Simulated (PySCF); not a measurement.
**LiAt: one state, many levels of theory**

State: ¹Σ⁺ (singlet), closed shell. Set-up: Li cc-pVDZ, At cc-pVDZ-PP with ECP60; scalar-relativistic core potentials (PySCF 2.14). De refers to Li + At in their high-spin ground configurations, without counterpoise correction. A positive dipole means Li(−)At(+).

```csv
Level,Re (Å),ωe (cm⁻¹),De (eV),μ (D)
RHF,2.525,460,2.51,-7.49
RHF-MP2,2.525,464,3.30,n/a
RHF-SCS-MP2,2.526,462,3.22,n/a
RHF-CCSD,2.524,464,3.23,n/a
RHF-CCSD(T),2.525,464,3.27,n/a
PBE,2.510,456,3.39,-6.59
TPSS,2.514,455,3.46,-6.75
r²SCAN,2.513,458,3.47,-7.03
PBE0,2.501,464,3.38,-6.89
r²SCAN0,2.505,463,3.46,-7.15
B97-3,2.505,460,3.38,-7.00
CAM-B3LYP,2.488,470,3.38,-6.90
```

The bond length runs from 2.488 Å (CAM-B3LYP) to 2.526 Å (RHF-SCS-MP2). De spans 2.51 eV (RHF, mean field) to 3.47 eV (r²SCAN, meta-GGA). Correlation at CCSD(T) changes the Hartree–Fock bond energy by +0.76 eV; the triples alone change it by +0.04 eV.

Correlated steps freeze 4 core orbitals. Correlated levels converge slowly with the basis: in double zeta they bind strong bonds too weakly, by up to about 1 eV, and carry superposition errors of some tenths. Spin–orbit coupling is left out, which matters for elements this heavy, above all for dissociation energies. Where the molecule has an RHF reference, its open-shell atoms are computed with UHF.
